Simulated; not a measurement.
The francium ion Fr28+, configuration [Kr] 4d10 4f13. All-electron calculation, Dirac Kohn-Sham, exchange-only PBE, spin-unpolarised, spherical densities, finite nucleus; open shells fill j = l - 1/2 first; Fermi nuclear charge, rms radius 5.6951 fm. Program: a radial shooting solver on a logarithmic mesh with Libxc functionals.

Spin-orbit splittings of the eigenvalues, e(l+1/2) - e(l-1/2), with zeta = 2 splitting/(2l+1) and mean radii in bohr:

\begin{tabular}{lrrrrr}
shell & occ. & splitting (eV) & zeta (eV) & <r> j=l-1/2 & <r> j=l+1/2 \\ \hline
2p & 6 & 2912 & 1941 & 0.05009 & 0.05964 \\
3p & 6 & 662.9 & 441.9 & 0.1503 & 0.1675 \\
3d & 10 & 138.5 & 55.41 & 0.1449 & 0.1501 \\
4p & 6 & 173.0 & 115.4 & 0.3448 & 0.3778 \\
4d & 10 & 33.03 & 13.21 & 0.3745 & 0.3843 \\
4f & 13 & 8.573 & 2.449 & 0.3708 & 0.3753 \\
\end{tabular}

Cost: the run behind this needed 0.12 s (wall time) on one thread (processor not recorded).
